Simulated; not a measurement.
# 1,2-elimination

Start structure (CH7NO2Si, closed shell), relaxed at PBE0-D4/def2-TZVP:

Si1  (-0.158, 0.249, 0.208)
C2  (1.024, -1.177, 0.112)
N3  (-0.499, 0.740, -1.395)
H4  (0.179, 0.571, -2.120)
O5  (0.490, 1.423, 1.160)
O6  (-1.576, -0.115, 0.971)
H7  (1.192, -1.589, 1.109)
H8  (0.642, -1.976, -0.527)
H9  (1.992, -0.857, -0.281)
H10  (-1.004, 1.595, -1.572)
H11  (-0.050, 1.694, 1.903)
H12  (-2.233, -0.559, 0.434)
(Å)

The step: CH₇NO₂Si ([CH3][Si]([NH2])([OH])[OH]) → SiNH₃O₂ ([NH][Si]([OH])[OH]) + CH₄; bonds formed: C2–H4; bonds broken: Si1–C2, N3–H4. Basis: def2-TZVPP and def2-QZVPP; cores frozen in the correlated methods. Extrapolation: Hartree–Fock as exp(−7.88 √X), correlation as X^−2.97. Energies below are by CCSD(T) at an estimated basis limit (MP2 extrapolated from triple and quadruple zeta, plus CCSD(T) − MP2 in triple zeta).

(1) What are the electronic barrier and the energy of the step, from the start structure to the end structure? (To be estimated.)

No T1 diagnostic of these runs exceeds 0.014.

Answers

(1) The calculation gives: Barrier 326.9 kJ/mol; step energy 215.2 kJ/mol (uphill); reverse barrier, their difference, 111.7 kJ/mol. Barrier and step energy count from the start structure, the reverse barrier from the end structure.

The saddle point: One imaginary mode of 1124i cm⁻¹.
```json
{"pair": "C2–H4", "start (Å)": "2.96", "saddle (Å)": "1.29", "end (Å)": "1.09"}
{"pair": "Si1–C2", "start (Å)": "1.85", "saddle (Å)": "2.15", "end (Å)": "3.38"}
{"pair": "N3–H4", "start (Å)": "1.01", "saddle (Å)": "1.49", "end (Å)": "3.12"}
```

Zero-point energy (harmonic, PBE0-D4): ZPE is 241.1 kJ/mol at the start and 227.6 kJ/mol at the saddle, so the barrier goes from 326.9 to 313.5 kJ/mol.

Labels in which every atom is bracketed show which atoms are joined, not bond orders.

For scale, one of the runs: CCSD(T)/def2-TZVPP, 264 basis functions, launched by `dft run in.yaml --threads 8 --pin off --events-out ev --progress --plain --max-ram 19148MiB`. Time: 68 s of wall clock on 8 CPU threads of an Intel Xeon Platinum 8259CL; the host was shared. Peak host memory: 6.8 GiB.
